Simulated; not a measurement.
The numbers below are computed, except where a source is named.
Tb2+, configuration [Xe] 4f9. Code: a radial shooting solver on a logarithmic mesh with Libxc functionals. Model: scalar-relativistic Kohn-Sham, PBE, spin-polarised, spherical densities, point nucleus; open shells are filled with parallel spins first (spin-orbit coupling, left out, can overturn this in heavy ions).

Unscreened Slater integrals over Kohn-Sham orbitals (cm^-1). They are taken over the spin-up orbitals.

\begin{tabular}{lr}
integral & value \\ \hline
F0(4f,4f) & 235940 \\
F2(4f,4f) & 109070 \\
F4(4f,4f) & 67855 \\
F6(4f,4f) & 48657 \\
F0(4f,5p) & 151920 \\
F2(4f,5p) & 52984 \\
G2(4f,5p) & 29358 \\
G4(4f,5p) & 22195 \\
F0(4f,5s) & 171700 \\
G3(4f,5s) & 33871 \\
F0(5p,5p) & 127570 \\
F2(5p,5p) & 68567 \\
F0(5p,5s) & 137090 \\
G1(5p,5s) & 91205 \\
F0(5s,5s) & 149700 \\
\end{tabular}

Derived for the open shells (J is the average intra-shell exchange parameter used in DFT+U). 4f: F4/F2 = 0.622, F6/F2 = 0.446, J = (286 F2 + 195 F4 + 250 F6)/6435 = 8794 cm^-1.

The calculation behind this needed 0.39 s of wall time on one thread of Arm Neoverse N1. The host was shared with other jobs.
